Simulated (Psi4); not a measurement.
rhenium atom (Re), sextet (core potentials on Re).

Input for Psi4:
```
memory 2 GB

molecule {
0 6
Re    0.00000000    0.00000000    0.00000000
}

set {
  basis def2-tzvp
  reference uks
}

energy('pbe0')
print_variables()
```

Task: What is the computed total energy (PBE0/def2-TZVP run with Psi4)?

Result: -78.1666 Eh

Task: Predict the number of basis functions from PBE0/def2-TZVP.

Result: 40

Task: Estimate the <S^2> that PBE0/def2-TZVP returns for this input.

Result: 8.767

These values belong to the state on which the SCF converged, which isn't shown to be the lowest.
